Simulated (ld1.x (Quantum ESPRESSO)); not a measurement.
## Fe: PAW pseudisation with LDA (PZ), scalar-relativistic reference atom.

The input file (ld1.x (Quantum ESPRESSO) 7.5):

```
&input
   title='Fe', zed=26., rel=1, dft='PZ', iswitch=3,
   config='[Ar] 3d6 4s2 4p0',
   nld=3, rlderiv=1.55, eminld=-9.0, emaxld=5.0, deld=0.04
 /
 &inputp
   pseudotype=3, lpaw=.true., tm=.true., lloc=-1, rcloc=1.35,
   nlcc=.true., new_core_ps=.true., rcore=1.15,
   which_augfun='BESSEL', rmatch_augfun=0.85,
   file_pseudopw='Fe.UPF', file_wfcaegen='ae.wfc', file_wfcncgen='nc.wfc', file_beta='beta', file_chi='chi', file_wfcusgen='us.wfc'
 /
6
3S  1  0   2.00   0.00  1.10  1.25  0.0
4S  2  0   2.00   0.00  1.10  1.25  0.0
3P  2  1   6.00   0.00  1.20  1.40  0.0
4P  3  1   0.00   0.00  1.20  1.40  0.0
3D  3  2   6.00   0.00  0.95  1.25  0.0
3D  3  2   0.00   2.85  0.95  1.25  0.0
 &test
   configts(1)='3s2 3p6 3d6 4s2 4p0'
 /
```

Command:

```bash
ld1.x < Fe.in > Fe.out
```

Output (shortened: banner, matrices, multipoles, cross overlaps and the repeated all-electron block are left out):

```
Program LD1 v.7.5
     --------------------------- All-electron run ----------------------------

     Fe
     scalar relativistic calculation

     atomic number is 26.00
     dft =PZ   lsd =0 sic =0 latt =0  beta=0.20 tr2=1.0E-14
     Exchange-correlation= PZ
                           (   1   1   0   0   0   0   0)
     mesh =1191 r(mesh) = 101.18024 a.u. xmin = -7.00 dx = 0.01250
     1 Ry =  13.60569312 eV, c = 137.03599908

     n l     nl                  e(Ry)          e(Ha)          e(eV)
     1 0     1S 1( 2.00)      -513.2623      -256.6312     -6983.2895
     2 0     2S 1( 2.00)       -60.1147       -30.0574      -817.9028
     2 1     2P 1( 6.00)       -51.3023       -25.6511      -698.0030
     3 0     3S 1( 2.00)        -6.8730        -3.4365       -93.5114
     3 1     3P 1( 6.00)        -4.4045        -2.2023       -59.9266
     3 2     3D 1( 6.00)        -0.5696        -0.2848        -7.7505
     4 0     4S 1( 2.00)        -0.4034        -0.2017        -5.4888
     4 1     4P 1( 0.00)        -0.1055        -0.0528        -1.4354

     final scf error:  3.0E-15 reached in  27 iterations

     Etot =   -2540.370445 Ry,   -1270.185223 Ha,  -34563.500698 eV

     Ekin =    2569.564854 Ry,    1284.782427 Ha,   34960.710863 eV
     Encl =   -6079.342635 Ry,   -3039.671318 Ha,  -82713.670284 eV
     Eh   =    1075.877443 Ry,     537.938722 Ha,   14638.058333 eV
     Exc  =    -106.470108 Ry,     -53.235054 Ha,   -1448.599610 eV

     normalization and overlap integrals

     s(1S/1S) =  1.000000  <r> =   0.0586  <r2> =    0.0046  r(max) =   0.0385
     s(2S/2S) =  1.000000  <r> =   0.2676  <r2> =    0.0845  r(max) =   0.2241
     s(2P/2P) =  1.000000  <r> =   0.2358  <r2> =    0.0684  r(max) =   0.1790
     s(3S/3S) =  1.000000  <r> =   0.8122  <r2> =    0.7625  r(max) =   0.6990
     s(3P/3P) =  1.000000  <r> =   0.8587  <r2> =    0.8715  r(max) =   0.7167
     s(3D/3D) =  1.000000  <r> =   1.1407  <r2> =    1.7632  r(max) =   0.7078
     s(4S/4S) =  1.000000  <r> =   2.9632  <r2> =   10.2249  r(max) =   2.3795
     s(4P/4P) =  1.000000  <r> =   4.3255  <r2> =   22.4724  r(max) =   3.2933

     ------------------------ End of All-electron run ------------------------

     --------------------- Generating PAW atomic setup --------------------

      Generating local potential from pseudized AE potential:
      Matching radius rcloc =   1.3500

      Local pseudo, rcloc= 1.339 Estimated cut-off energy=    13.81 Ry

      Computing core charge for nlcc:

       r > 1.15 : true rho core
      Core charge pseudized with two Bessel functions
      Integrated core pseudo-charge :   0.01
      Wfc-us  3S rcutus= 1.242  Estimated cut-off energy=    34.37 Ry
      Wfc-us  4S rcutus= 1.242  Estimated cut-off energy=    68.51 Ry
      Wfc-us  3P rcutus= 1.408  Estimated cut-off energy=    42.46 Ry
      Wfc-us  4P rcutus= 1.408  Estimated cut-off energy=    79.23 Ry
      Wfc-us  3D rcutus= 1.242  Estimated cut-off energy=    74.28 Ry
      Wfc-us  3D rcutus= 1.242  Estimated cut-off energy=   121.99 Ry

     Required augmentation: BESSEL   radius:    0.850000
     Suggested rho cutoff for augmentation: 136.21 Ry

     Estimated PAW energy = -324.007995 Ryd

     ------------------- End of pseudopotential generation -------------------

     Computing logarithmic derivative in   1.54600
     Computing logarithmic derivative in   1.54600
     Computing the partial wave expansion
     R is outside the sphere for l=    0 j= 0.00
     R is outside the sphere for l=    0 j= 0.00
     R is outside the sphere for l=    1 j= 0.00
     R is outside the sphere for l=    1 j= 0.00
     R is outside the sphere for l=    2 j= 0.00
     R is outside the sphere for l=    2 j= 0.00

     ---------------------- Testing the pseudopotential ----------------------

     Fe
     scalar relativistic calculation

     atomic number is 26.00   valence charge is 16.00
     dft = SLA  PZ   NOGX NOGC   lsd =0 sic =0 latt =0  beta=0.20 tr2=1.0E-14
     mesh =1191 r(mesh) = 101.18024 xmin = -7.00 dx = 0.01250

     n l     nl             e AE (Ry)        e PS (Ry)    De AE-PS (Ry)
     1 0     3S   1( 2.00)       -6.87296       -6.87293       -0.00003
     2 1     3P   1( 6.00)       -4.40452       -4.40448       -0.00004
     3 2     3D   1( 6.00)       -0.56965       -0.56962       -0.00003
     2 0     4S   1( 2.00)       -0.40342       -0.40341       -0.00001
     3 1     4P   1( 0.00)       -0.10550       -0.10550       -0.00000

     eps = 6.2E-15  iter =  7

     Etot =   -2540.370445 Ry,   -1270.185223 Ha,  -34563.500698 eV
     Etotps =  -324.007912 Ry,    -162.003956 Ha,   -4408.352220 eV

     Ekin =     281.279111 Ry,     140.639555 Ha,    3826.997262 eV
     Encl =    -709.674226 Ry,    -354.837113 Ha,   -9655.609731 eV
     Ehrt =     210.857536 Ry,     105.428768 Ha,    2868.862925 eV
     Ecxc =    -106.470333 Ry,     -53.235166 Ha,   -1448.602676 eV
     (Ecc =      -0.004171 Ry,      -0.002085 Ha,      -0.056743 eV)

     ---------------------- End of pseudopotential test ----------------------
```

The ghost test of this file was not conclusive. Its overlap operator is not positive definite in a basis up to 400 Ry (lowest eigenvalue s -0.05), so the file is unfit for use: the generalised eigenproblem breaks down once the basis is large enough, and its test numbers describe a broken file.

Generation and configuration tests took about 4.5 s on one core of a shared server CPU.

Transferability test of the new file with ld1.x, input:

```
&input
   title='Fe', zed=26., rel=1, dft='PZ', iswitch=2,
   config='[Ar] 3d6 4s2 4p0'
 /
 &test
   file_pseudo='Fe.UPF', nconf=10,
   configts(1)='3s2 3p6 3d6 4s2 4p0',
   configts(2)='3s2 3p6 3d6 4s1 4p0',
   configts(3)='3s2 3p6 3d6 4s0 4p0',
   configts(4)='3s2 3p6 3d5 4s0 4p0',
   configts(5)='3s1 3p6 3d6 4s2 4p0',
   configts(6)='3s2 3p6 3d6 4s0 4p1',
   configts(7)='3s2 3p6 3d7 4s1 4p0',
   configts(8)='3s2 3p6 3d5 4s2 4p0',
   configts(9)='3s2 3p6 3d6 4s2 4p0', lsdts(9)=1,
   configts(10)='3s2 3p6 3d6 4s1 4p0', lsdts(10)=1
 /
```

```bash
ld1.x < Fe.test.in > Fe.test.out
```

Pseudopotential blocks of its output, shortened (energy terms left out):

```
     ---------------------- Testing the pseudopotential ----------------------

     n l     nl             e AE (Ry)        e PS (Ry)    De AE-PS (Ry)
     1 0     3S   1( 2.00)       -6.87296       -6.87293       -0.00003
     2 1     3P   1( 6.00)       -4.40452       -4.40448       -0.00004
     3 2     3D   1( 6.00)       -0.56965       -0.56962       -0.00003
     2 0     4S   1( 2.00)       -0.40342       -0.40341       -0.00001
     3 1     4P   1( 0.00)       -0.10550       -0.10550       -0.00000

     eps = 6.1E-15  iter =  7

     Etot =   -2540.370445 Ry,   -1270.185223 Ha,  -34563.500698 eV
     Etotps =  -324.007912 Ry,    -162.003956 Ha,   -4408.352220 eV

     ---------------------- End of pseudopotential test ----------------------

          ---------------------- Testing the pseudopotential ----------------------

     n l     nl             e AE (Ry)        e PS (Ry)    De AE-PS (Ry)
     1 0     3S   1( 2.00)       -7.50543       -7.50542       -0.00001
     2 1     3P   1( 6.00)       -5.03768       -5.03769        0.00001
     3 2     3D   1( 6.00)       -1.19594       -1.19592       -0.00002
     2 0     4S   1( 1.00)       -0.92859       -0.92858       -0.00000
     3 1     4P   1( 0.00)       -0.55469       -0.55468       -0.00001

     eps = 9.9E-15  iter = 10

     Etot =   -2539.710356 Ry,   -1269.855178 Ha,  -34554.519721 eV
     Etotps =  -323.347764 Ry,    -161.673882 Ha,   -4399.370452 eV
     dEtot_ae =       0.660090 Ry
     dEtot_ps =       0.660148 Ry,   Delta E=      -0.000058 Ry

     ---------------------- End of pseudopotential test ----------------------

          ---------------------- Testing the pseudopotential ----------------------

     n l     nl             e AE (Ry)        e PS (Ry)    De AE-PS (Ry)
     1 0     3S   1( 2.00)       -8.23548       -8.23550        0.00001
     2 1     3P   1( 6.00)       -5.76799       -5.76808        0.00009
     3 2     3D   1( 6.00)       -1.91334       -1.91332       -0.00002
     2 0     4S   1( 0.00)       -1.49677       -1.49678        0.00001
     3 1     4P   1( 0.00)       -1.05270       -1.05273        0.00004

     eps = 1.2E-16  iter = 11

     Etot =   -2538.498203 Ry,   -1269.249101 Ha,  -34538.027538 eV
     Etotps =  -322.135502 Ry,    -161.067751 Ha,   -4382.876779 eV
     dEtot_ae =       1.872243 Ry
     dEtot_ps =       1.872410 Ry,   Delta E=      -0.000168 Ry

     ---------------------- End of pseudopotential test ----------------------

          ---------------------- Testing the pseudopotential ----------------------

     n l     nl             e AE (Ry)        e PS (Ry)    De AE-PS (Ry)
     1 0     3S   1( 2.00)       -9.60696       -9.60708        0.00012
     2 1     3P   1( 6.00)       -7.12183       -7.12180       -0.00003
     3 2     3D   1( 5.00)       -3.19807       -3.19804       -0.00002
     2 0     4S   1( 0.00)       -2.30301       -2.30287       -0.00014
     3 1     4P   1( 0.00)       -1.76774       -1.76927        0.00153

     eps = 1.9E-16  iter = 10

     Etot =   -2535.960388 Ry,   -1267.980194 Ha,  -34503.498805 eV
     Etotps =  -319.597630 Ry,    -159.798815 Ha,   -4348.347275 eV
     dEtot_ae =       4.410058 Ry
     dEtot_ps =       4.410282 Ry,   Delta E=      -0.000224 Ry

     ---------------------- End of pseudopotential test ----------------------

          ---------------------- Testing the pseudopotential ----------------------

     n l     nl             e AE (Ry)        e PS (Ry)    De AE-PS (Ry)
     1 0     3S   1( 1.00)       -8.07938       -8.08038        0.00100
     2 1     3P   1( 6.00)       -5.59373       -5.59480        0.00107
     3 2     3D   1( 6.00)       -1.67870       -1.67898        0.00028
     2 0     4S   1( 2.00)       -1.06045       -1.06045        0.00001
     3 1     4P   1( 0.00)       -0.64288       -0.64320        0.00033

     eps = 7.5E-16  iter = 16

     Etot =   -2532.918119 Ry,   -1266.459060 Ha,  -34462.106634 eV
     Etotps =  -316.553757 Ry,    -158.276878 Ha,   -4306.933268 eV
     dEtot_ae =       7.452326 Ry
     dEtot_ps =       7.454155 Ry,   Delta E=      -0.001829 Ry

     ---------------------- End of pseudopotential test ----------------------

          ---------------------- Testing the pseudopotential ----------------------

     n l     nl             e AE (Ry)        e PS (Ry)    De AE-PS (Ry)
     1 0     3S   1( 2.00)       -7.61343       -7.61328       -0.00015
     2 1     3P   1( 6.00)       -5.14553       -5.14530       -0.00023
     3 2     3D   1( 6.00)       -1.29869       -1.29848       -0.00021
     2 0     4S   1( 0.00)       -0.99313       -0.99310       -0.00004
     3 1     4P   1( 1.00)       -0.61148       -0.61149        0.00001

     eps = 1.9E-15  iter =  9

     Etot =   -2539.333036 Ry,   -1269.666518 Ha,  -34549.386018 eV
     Etotps =  -322.970444 Ry,    -161.485222 Ha,   -4394.236752 eV
     dEtot_ae =       1.037410 Ry
     dEtot_ps =       1.037468 Ry,   Delta E=      -0.000058 Ry

     ---------------------- End of pseudopotential test ----------------------

          ---------------------- Testing the pseudopotential ----------------------

     n l     nl             e AE (Ry)        e PS (Ry)    De AE-PS (Ry)
     1 0     3S   1( 2.00)       -6.54119       -6.54122        0.00004
     2 1     3P   1( 6.00)       -4.08239       -4.08252        0.00014
     3 2     3D   1( 7.00)       -0.29864       -0.29863       -0.00000
     2 0     4S   1( 1.00)       -0.32898       -0.32898        0.00001
     3 1     4P   1( 0.00)       -0.07088       -0.07090        0.00002

     eps = 9.8E-15  iter = 14

     Etot =   -2540.431354 Ry,   -1270.215677 Ha,  -34564.329409 eV
     Etotps =  -324.068726 Ry,    -162.034363 Ha,   -4409.179642 eV
     dEtot_ae =      -0.060909 Ry
     dEtot_ps =      -0.060814 Ry,   Delta E=      -0.000095 Ry

     ---------------------- End of pseudopotential test ----------------------

          ---------------------- Testing the pseudopotential ----------------------

     n l     nl             e AE (Ry)        e PS (Ry)    De AE-PS (Ry)
     1 0     3S   1( 2.00)       -7.98208       -7.98231        0.00023
     2 1     3P   1( 6.00)       -5.49970       -5.49975        0.00005
     3 2     3D   1( 5.00)       -1.60355       -1.60373        0.00018
     2 0     4S   1( 2.00)       -1.05132       -1.05131       -0.00001
     3 1     4P   1( 0.00)       -0.63847       -0.63881        0.00034

     eps = 6.3E-15  iter = 13

     Etot =   -2539.306506 Ry,   -1269.653253 Ha,  -34549.025072 eV
     Etotps =  -322.943916 Ry,    -161.471958 Ha,   -4393.875822 eV
     dEtot_ae =       1.063939 Ry
     dEtot_ps =       1.063996 Ry,   Delta E=      -0.000057 Ry

     ---------------------- End of pseudopotential test ----------------------

          ---------------------- Testing the pseudopotential ----------------------

     n l     nl             e AE (Ry)        e PS (Ry)    De AE-PS (Ry)
     1 0     3S   1( 1.00)       -6.97799       -6.97792       -0.00007
     2 1     3P   1( 3.00)       -4.50726       -4.50726       -0.00000
     3 2     3D   1( 5.00)       -0.66212       -0.66197       -0.00015
     2 0     4S   1( 1.00)       -0.42649       -0.42651        0.00002
     3 1     4P   1( 0.00)       -0.11516       -0.11516        0.00000
     1 0     3S   2( 1.00)       -6.68435       -6.68452        0.00016
     2 1     3P   2( 3.00)       -4.22152       -4.22165        0.00013
     3 2     3D   2( 1.00)       -0.41365       -0.41382        0.00017
     2 0     4S   2( 1.00)       -0.37314       -0.37313       -0.00001
     3 1     4P   2( 0.00)       -0.09551       -0.09551        0.00001

     eps = 2.6E-15  iter = 20

     Etot =   -2540.619508 Ry,   -1270.309754 Ha,  -34566.889373 eV
     Etotps =  -324.256652 Ry,    -162.128326 Ha,   -4411.736497 eV
     dEtot_ae =      -0.249063 Ry
     dEtot_ps =      -0.248740 Ry,   Delta E=      -0.000323 Ry

     ---------------------- End of pseudopotential test ----------------------

          ---------------------- Testing the pseudopotential ----------------------

     n l     nl             e AE (Ry)        e PS (Ry)    De AE-PS (Ry)
     1 0     3S   1( 1.00)       -7.60517       -7.60513       -0.00004
     2 1     3P   1( 3.00)       -5.13548       -5.13555        0.00007
     3 2     3D   1( 5.00)       -1.28842       -1.28830       -0.00012
     2 0     4S   1( 1.00)       -0.97592       -0.97594        0.00003
     3 1     4P   1( 0.00)       -0.58845       -0.58847        0.00002
     1 0     3S   2( 1.00)       -7.30554       -7.30575        0.00020
     2 1     3P   2( 3.00)       -4.84196       -4.84216        0.00020
     3 2     3D   2( 1.00)       -1.01420       -1.01440        0.00020
     2 0     4S   2( 0.00)       -0.82884       -0.82883       -0.00001
     3 1     4P   2( 0.00)       -0.48068       -0.48067       -0.00001

     eps = 2.5E-15  iter = 18

     Etot =   -2540.016654 Ry,   -1270.008327 Ha,  -34558.687121 eV
     Etotps =  -323.653753 Ry,    -161.826877 Ha,   -4403.533644 eV
     dEtot_ae =       0.353791 Ry
     dEtot_ps =       0.354159 Ry,   Delta E=      -0.000367 Ry

     ---------------------- End of pseudopotential test ----------------------
```
